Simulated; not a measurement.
Born–Oppenheimer molecular dynamics of H$_{7}$N$_{3}$Si (11 atoms, charge 0, multiplicity 1). It starts at the highest image of a converged band. Of that band: Neighbouring images differ by up to 2.6 eV, so the band resolves the path poorly. A vibrational analysis at the climbing image gives 2 clearly imaginary modes (1505i, 169i cm⁻¹): a point of higher order, so a lower path passes nearby.

The calculation used RKS PBE0/def2-SVP.

```json
{
 "ensemble": "NVE (velocity Verlet)",
 "time step": "0.5 fs",
 "steps asked": "200",
 "starting velocities drawn for": "100 K",
 "seed": "2107"
}
```

Frames 0.5 fs apart, positions in Å, forces in eV/Å.

Velocities at 90 fs (Å/ps):

```
Si 3.54 -0.12 -4.62
H 36.97 -1.69 122.19
N 0.87 -6.21 1.46
H 9.01 -17.14 43.34
H -2.90 24.56 -0.59
N -10.48 13.02 3.27
H -18.27 24.86 -47.97
H 42.98 -24.81 -13.42
N -4.22 -4.47 -1.16
H 8.48 -34.42 -28.06
H 17.36 -0.57 3.59
```

```xyz
11
Properties=species:S:1:pos:R:3:forces:R:3 time_fs=90 energy_less_start_eV=-1.637 T=1505
Si -0.272 0.074 0.243 5.24 -0.79 -0.36
H -1.059 0.073 1.413 -1.05 0.56 1.43
N 1.553 -0.018 0.216 -2.07 -1.22 -0.14
H 1.490 -1.027 0.055 1.44 0.07 0.11
H 2.433 0.248 0.661 -0.86 0.13 0.15
N -0.533 1.524 -0.523 -3.00 2.60 -0.93
H -1.492 1.865 -0.342 0.37 -0.19 0.35
H -0.337 2.075 -1.359 1.01 -0.92 0.07
N -0.581 -1.516 -0.325 -1.71 0.25 -0.50
H -1.560 -1.536 -0.603 -0.13 -0.41 0.05
H -0.169 -2.378 -0.617 0.75 -0.08 -0.23
11
Properties=species:S:1:pos:R:3:forces:R:3 time_fs=90.5 energy_less_start_eV=-1.778 T=1625
Si -0.270 0.074 0.241 4.62 -0.70 0.49
H -1.042 0.073 1.476 -0.50 0.55 0.51
N 1.553 -0.021 0.216 -2.02 -1.25 -0.16
H 1.496 -1.035 0.077 1.42 0.16 0.13
H 2.431 0.260 0.661 -0.92 0.10 0.11
N -0.539 1.531 -0.521 -2.89 2.43 -0.95
H -1.501 1.878 -0.365 0.43 -0.22 0.35
H -0.314 2.062 -1.366 0.92 -0.94 0.17
N -0.584 -1.518 -0.326 -1.59 0.18 -0.53
H -1.556 -1.554 -0.617 -0.20 -0.34 0.05
H -0.159 -2.379 -0.616 0.73 0.04 -0.17
11
Properties=species:S:1:pos:R:3:forces:R:3 time_fs=91 energy_less_start_eV=-1.882 T=1715
Si -0.267 0.074 0.239 4.10 -0.60 1.23
H -1.026 0.074 1.540 -0.08 0.52 -0.31
N 1.553 -0.025 0.217 -1.98 -1.29 -0.19
H 1.506 -1.044 0.099 1.38 0.24 0.13
H 2.426 0.273 0.661 -0.93 0.10 0.10
N -0.545 1.538 -0.520 -2.72 2.21 -0.97
H -1.509 1.889 -0.388 0.46 -0.22 0.35
H -0.289 2.046 -1.372 0.81 -0.94 0.28
N -0.586 -1.520 -0.326 -1.47 0.07 -0.58
H -1.552 -1.572 -0.631 -0.25 -0.28 0.06
H -0.148 -2.379 -0.615 0.68 0.20 -0.10
11
Properties=species:S:1:pos:R:3:forces:R:3 time_fs=91.5 energy_less_start_eV=-1.951 T=1775
Si -0.265 0.073 0.236 3.67 -0.51 1.82
H -1.010 0.077 1.603 0.23 0.49 -0.99
N 1.553 -0.028 0.218 -1.95 -1.32 -0.23
H 1.519 -1.051 0.122 1.31 0.31 0.12
H 2.419 0.286 0.661 -0.91 0.11 0.10
N -0.551 1.545 -0.519 -2.48 1.96 -0.98
H -1.515 1.901 -0.410 0.45 -0.21 0.34
H -0.263 2.028 -1.377 0.67 -0.93 0.39
N -0.589 -1.522 -0.327 -1.34 -0.05 -0.63
H -1.550 -1.592 -0.645 -0.26 -0.22 0.07
H -0.135 -2.379 -0.614 0.60 0.37 -0.02
11
Properties=species:S:1:pos:R:3:forces:R:3 time_fs=92 energy_less_start_eV=-1.991 T=1810
Si -0.261 0.073 0.234 3.31 -0.41 2.27
H -0.994 0.080 1.664 0.43 0.45 -1.52
N 1.552 -0.032 0.218 -1.92 -1.35 -0.28
H 1.535 -1.058 0.144 1.23 0.37 0.11
H 2.410 0.299 0.662 -0.84 0.14 0.12
N -0.558 1.553 -0.518 -2.15 1.66 -1.00
H -1.521 1.911 -0.431 0.41 -0.18 0.32
H -0.234 2.008 -1.382 0.51 -0.91 0.51
N -0.592 -1.524 -0.328 -1.24 -0.17 -0.68
H -1.547 -1.611 -0.658 -0.24 -0.16 0.09
H -0.120 -2.378 -0.613 0.51 0.55 0.06
11
Properties=species:S:1:pos:R:3:forces:R:3 time_fs=92.5 energy_less_start_eV=-2.011 T=1827
Si -0.258 0.073 0.233 2.99 -0.31 2.59
H -0.976 0.085 1.721 0.55 0.41 -1.93
N 1.551 -0.036 0.219 -1.89 -1.37 -0.33
H 1.554 -1.064 0.167 1.12 0.41 0.09
H 2.399 0.312 0.663 -0.75 0.20 0.16
N -0.566 1.561 -0.517 -1.76 1.33 -1.01
H -1.525 1.921 -0.451 0.33 -0.13 0.29
H -0.204 1.985 -1.385 0.33 -0.87 0.63
N -0.595 -1.527 -0.329 -1.15 -0.28 -0.74
H -1.545 -1.631 -0.671 -0.18 -0.10 0.13
H -0.105 -2.375 -0.612 0.41 0.71 0.13
11
Properties=species:S:1:pos:R:3:forces:R:3 time_fs=93 energy_less_start_eV=-2.018 T=1833
Si -0.255 0.072 0.231 2.70 -0.22 2.80
H -0.958 0.090 1.774 0.62 0.37 -2.23
N 1.550 -0.041 0.219 -1.85 -1.39 -0.38
H 1.575 -1.069 0.191 0.99 0.44 0.07
H 2.386 0.326 0.664 -0.65 0.26 0.20
N -0.573 1.570 -0.516 -1.29 0.96 -1.02
H -1.529 1.931 -0.471 0.22 -0.07 0.25
H -0.174 1.961 -1.387 0.13 -0.81 0.75
N -0.599 -1.529 -0.330 -1.08 -0.35 -0.78
H -1.544 -1.652 -0.684 -0.10 -0.04 0.17
H -0.088 -2.371 -0.611 0.31 0.84 0.18
11
Properties=species:S:1:pos:R:3:forces:R:3 time_fs=93.5 energy_less_start_eV=-2.017 T=1832
Si -0.251 0.072 0.230 2.42 -0.13 2.94
H -0.937 0.097 1.821 0.65 0.32 -2.45
N 1.548 -0.045 0.220 -1.78 -1.39 -0.42
H 1.600 -1.072 0.214 0.86 0.47 0.04
H 2.372 0.341 0.666 -0.55 0.34 0.24
N -0.581 1.578 -0.516 -0.77 0.56 -1.02
H -1.532 1.941 -0.490 0.09 0.00 0.19
H -0.143 1.934 -1.387 -0.09 -0.73 0.86
N -0.602 -1.531 -0.332 -1.03 -0.39 -0.82
H -1.543 -1.672 -0.697 -0.01 0.02 0.21
H -0.071 -2.365 -0.609 0.22 0.93 0.22
11
Properties=species:S:1:pos:R:3:forces:R:3 time_fs=94 energy_less_start_eV=-2.010 T=1827
Si -0.247 0.072 0.229 2.12 -0.05 3.02
H -0.916 0.104 1.862 0.65 0.28 -2.60
N 1.546 -0.050 0.220 -1.67 -1.38 -0.45
H 1.626 -1.075 0.237 0.71 0.48 0.01
H 2.356 0.356 0.668 -0.46 0.41 0.27
N -0.589 1.587 -0.515 -0.23 0.15 -0.99
H -1.535 1.951 -0.508 -0.05 0.07 0.13
H -0.113 1.906 -1.385 -0.33 -0.62 0.96
N -0.606 -1.534 -0.333 -0.98 -0.38 -0.83
H -1.542 -1.692 -0.709 0.09 0.08 0.26
H -0.053 -2.357 -0.607 0.15 0.97 0.24
11
Properties=species:S:1:pos:R:3:forces:R:3 time_fs=94.5 energy_less_start_eV=-2.002 T=1820
Si -0.242 0.071 0.228 1.81 0.02 3.06
H -0.892 0.112 1.898 0.63 0.24 -2.71
N 1.543 -0.055 0.221 -1.51 -1.35 -0.46
H 1.654 -1.077 0.261 0.56 0.49 -0.02
H 2.339 0.373 0.671 -0.40 0.47 0.28
N -0.597 1.596 -0.515 0.32 -0.28 -0.95
H -1.538 1.961 -0.527 -0.18 0.13 0.06
H -0.083 1.876 -1.381 -0.56 -0.49 1.03
N -0.610 -1.536 -0.335 -0.94 -0.32 -0.82
H -1.540 -1.713 -0.721 0.18 0.14 0.30
H -0.035 -2.346 -0.604 0.09 0.97 0.24
11
Properties=species:S:1:pos:R:3:forces:R:3 time_fs=95 energy_less_start_eV=-1.994 T=1813
Si -0.238 0.071 0.227 1.48 0.07 3.08
H -0.867 0.121 1.926 0.60 0.19 -2.78
N 1.541 -0.060 0.221 -1.28 -1.29 -0.44
H 1.683 -1.077 0.284 0.41 0.51 -0.06
H 2.321 0.390 0.675 -0.37 0.50 0.26
N -0.605 1.604 -0.515 0.82 -0.70 -0.87
H -1.542 1.971 -0.545 -0.27 0.17 -0.02
H -0.054 1.845 -1.374 -0.78 -0.34 1.06
N -0.614 -1.539 -0.336 -0.89 -0.22 -0.78
H -1.539 -1.733 -0.731 0.24 0.18 0.33
H -0.017 -2.333 -0.601 0.05 0.92 0.22
11
Properties=species:S:1:pos:R:3:forces:R:3 time_fs=95.5 energy_less_start_eV=-1.987 T=1807
Si -0.234 0.071 0.227 1.13 0.11 3.09
H -0.841 0.130 1.948 0.57 0.15 -2.82
N 1.538 -0.066 0.221 -1.00 -1.21 -0.40
H 1.713 -1.076 0.308 0.25 0.53 -0.10
H 2.303 0.409 0.679 -0.39 0.51 0.22
N -0.612 1.613 -0.515 1.27 -1.10 -0.76
H -1.546 1.982 -0.563 -0.32 0.19 -0.10
H -0.028 1.814 -1.365 -0.98 -0.17 1.05
N -0.618 -1.541 -0.338 -0.83 -0.07 -0.72
H -1.536 -1.752 -0.741 0.28 0.22 0.35
H 0.002 -2.318 -0.597 0.02 0.84 0.19
```

Of the whole run (100 fs, mean temperature of the second half 1343 K): The conserved energy stayed within 0.81 meV per atom of its start (net change -0.16 meV per atom), so the integration is sound. The kinetic energy rose, since the run started high on the potential surface and went downhill. A run of 0.1 ps of so small a system gives no equilibrium averages. The orbitals stay closed-shell, which can raise the energy where a bond breaks towards radicals; this wasn't checked here.

Run time: 6.3 min on 2 threads of Arm Neoverse V2 (shared host), peak memory 0.18 GiB.
